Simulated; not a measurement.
All-electron atom: the seaborgium ion Sg+ in [Rn] 5f14 6d3 7s1 6f1 (not the ground configuration).

All-electron calculation, Dirac Kohn-Sham, XLYP, spin-unpolarised, spherical densities, finite nucleus; open shells are shared between the two j in proportion to 2j + 1; Fermi nuclear charge, rms radius 5.97 fm (estimated from 0.836 A^(1/3) + 0.57 fm). Program: a radial shooting solver on a logarithmic mesh with Libxc functionals.

Energy parts (hartree):
total: -40748.1748
kinetic: 54964.5505
electron-nucleus: -109833.9510
Hartree: 14753.0018
exchange-correlation: -631.7762

Orbitals (lengths in bohr, moments of r in powers of bohr; r(max) is where P^2 peaks):
orbital,occ.,eigenvalue (hartree),r(max),small-component weight
1s1/2,2,-6069.189,0.006081,1.79e-01
2s1/2,2,-1201.337,0.03844,4.36e-02
2p1/2,2,-1167.162,0.02596,4.40e-02
2p3/2,4,-874.1532,0.03692,3.45e-02
3s1/2,2,-316.8980,0.1098,1.52e-02
3p1/2,2,-300.5378,0.1004,1.53e-02
3p3/2,4,-230.5965,0.1218,1.25e-02
3d3/2,4,-204.9347,0.09253,1.24e-02
3d5/2,6,-192.1845,0.09792,1.17e-02
4s1/2,2,-87.74497,0.2431,5.83e-03
4p1/2,2,-79.91549,0.2377,5.74e-03
4p3/2,4,-60.44193,0.2774,4.66e-03
4d3/2,4,-48.17818,0.2635,4.44e-03
4d5/2,6,-44.85921,0.2741,4.20e-03
4f5/2,6,-28.71232,0.2262,3.85e-03
4f7/2,8,-27.75996,0.2307,3.76e-03
5s1/2,2,-21.64323,0.4889,2.12e-03
5p1/2,2,-18.26961,0.4957,2.01e-03
5p3/2,4,-12.95716,0.5726,1.58e-03
5d3/2,4,-8.03320,0.5984,1.35e-03
5d5/2,6,-7.26142,0.6213,1.26e-03
5f5/2,6,-1.66233,0.6976,8.02e-04
5f7/2,8,-1.52613,0.7122,7.65e-04
6s1/2,2,-3.81533,1.001,5.55e-04
6p1/2,2,-2.72083,1.067,4.65e-04
6p3/2,4,-1.79276,1.275,3.14e-04
6d3/2,1.2,-0.63196,1.634,1.53e-04
6d5/2,1.8,-0.56896,1.733,1.34e-04
6f5/2,0.428571,-0.08665,6.908,6.27e-06
6f7/2,0.571429,-0.08639,6.944,6.26e-06
7s1/2,1,-0.65753,2.399,8.85e-05

The highest occupied level is 6f7/2 at -2.351 eV. Summed over all electrons, <r^2> = 133.0 bohr^2, which gives a Langevin (diamagnetic) susceptibility term of -105 x 10^-6 cm^3/mol.

Run on one thread of a shared host, so times are rough (Arm Neoverse N1): 0.31 s of CPU time, 0.31 s wall, 15 iterations on 2398 mesh points.
